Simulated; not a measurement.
Reactions of `C=[C]([SiH3])[GeH3]`.

Isolated molecules relaxed with PBE0-D4/def2-TZVP; ΔE leaves out vibrations. CBS: MP2 limit from def2 TZ/QZ plus the TZ coupled-cluster correction, frozen cores. This one scheme is used for every species. Functionals use def2-TZVPP. def2 core potentials past Kr. For Ge, Te outer-core shells are correlated without core-valence functions, which leaves a few kJ/mol of doubt a bond. Scalar relativity is left out up to krypton. Each species was taken in one conformer, which may not be the lowest.

```csv
reaction,r2SCAN-D4 (eV),HF/CBS(def2) (eV),B2PLYP (eV)
`C=[C]([SiH3])[GeH3]` + H₂Te → `C=[C]([GeH3])[TeH]` + SiH₄,0.30,0.40,0.28
`C=[C]([SiH3])[GeH3]` + `OB(O[SiH3])O[SiH3]` → `[SiH3]OB(O[SiH3])O[SiH3]` + `C=[CH][GeH3]`,-0.98,-1.27,-1.06
`C=[C]([SiH3])[GeH3]` + `[SiH3]S` → `[SiH3][SiH3]` + `C=[C](S)[GeH3]`,0.86,1.09,0.94
`C=[C]([SiH3])[GeH3]` + `C[N]1[CH2][AlH]1` → `C[N]1[AlH][CH]1[SiH3]` + `C=[CH][GeH3]`,-0.01,0.00,0.01
`C=[C]([SiH3])[GeH3]` + `NB(O)O` → `NB(O)O[SiH3]` + `C=[CH][GeH3]`,-0.87,-1.14,-0.93
`C=[C]([SiH3])[GeH3]` + `O=CO` → `O=C[O][GeH3]` + `C=C[SiH3]`,-0.44,-0.62,-0.48
```

Question: Give the CCSD(T)/CBS values in the same order. (Best estimate.)

Answer: Computed: 0.25, -1.00, 0.95, 0.00, -0.88, -0.40 eV.

Largest T1 diagnostic: 0.016, for `O=CO`.

Wall times of runs on species here: PBE0-D4/def2-TZVP vibrational analysis (13 runs), 1.5 s to 4.5 min each. They ran on 2 to 4 threads of various AMD EPYC, Arm Neoverse and Intel Xeon processors (where recorded), plus one NVIDIA H100 GPU for one of the runs. Some shared hosts and GPUs; development build.
